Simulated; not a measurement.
All-electron atom: Es4+ in [Rn] 5f9.

All-electron calculation, Dirac Kohn-Sham, PBE, spin-unpolarised, spherical densities, finite nucleus; open shells fill j = l - 1/2 first; Fermi nuclear charge, rms radius 5.85 fm (estimated from 0.836 A^(1/3) + 0.57 fm). Program: a radial shooting solver on a logarithmic mesh with Libxc functionals.

Energy parts (hartree):
| part | energy |
|---|---|
| total | -33966.5603 |
| kinetic | 43410.7054 |
| electron-nucleus | -89203.3657 |
| Hartree | 12374.4403 |
| exchange-correlation | -548.3404 |

Orbitals (lengths in bohr, moments of r in powers of bohr; r(90%) holds 90 % of the orbital's charge):
orbital	occ.	eigenvalue (hartree)	<r^4>	r(90%)	small-component weight
1s1/2	2	-5094.705	1.315e-07	0.0228	1.51e-01
2s1/2	2	-980.4672	0.00001713	0.0801	3.62e-02
2p1/2	2	-949.3405	9.523e-06	0.0689	3.65e-02
2p3/2	4	-745.4246	0.00002060	0.0838	2.98e-02
3s1/2	2	-254.4510	0.0006081	0.195	1.26e-02
3p1/2	2	-239.9021	0.0005068	0.187	1.26e-02
3p3/2	4	-192.0217	0.0008867	0.214	1.06e-02
3d3/2	4	-169.0407	0.0005502	0.191	1.05e-02
3d5/2	6	-159.7690	0.0006422	0.198	1.00e-02
4s1/2	2	-68.76370	0.01189	0.407	4.70e-03
4p1/2	2	-61.99078	0.01185	0.407	4.60e-03
4p3/2	4	-49.05185	0.01947	0.461	3.84e-03
4d3/2	4	-38.32648	0.01956	0.463	3.63e-03
4d5/2	6	-36.01609	0.02230	0.478	3.45e-03
4f5/2	6	-21.88628	0.02104	0.473	3.11e-03
4f7/2	8	-21.24866	0.02239	0.480	3.04e-03
5s1/2	2	-17.05109	0.1955	0.815	1.62e-03
5p1/2	2	-14.26456	0.2261	0.847	1.52e-03
5p3/2	4	-10.93911	0.3749	0.961	1.24e-03
5d3/2	4	-6.84499	0.5769	1.07	1.02e-03
5d5/2	6	-6.34873	0.6678	1.11	9.61e-04
5f5/2	6	-1.86549	3.146	1.63	5.41e-04
5f7/2	3	-1.79146	3.503	1.67	5.18e-04
6s1/2	2	-3.74094	4.306	1.77	4.12e-04
6p1/2	2	-2.88038	6.429	1.96	3.40e-04
6p3/2	4	-2.30181	11.62	2.27	2.53e-04

The highest occupied level is 5f7/2 at -48.748 eV. Summed over all electrons, <r^2> = 44.92 bohr^2, which gives a Langevin (diamagnetic) susceptibility term of -35.6 x 10^-6 cm^3/mol. The density falls to 0.001 e/bohr^3 at r = 3.20 bohr. The electron density at the nucleus is 1.12e+07 e/bohr^3.

Run time: the calculation behind this took 0.24 s of wall time on one thread (processor not recorded).
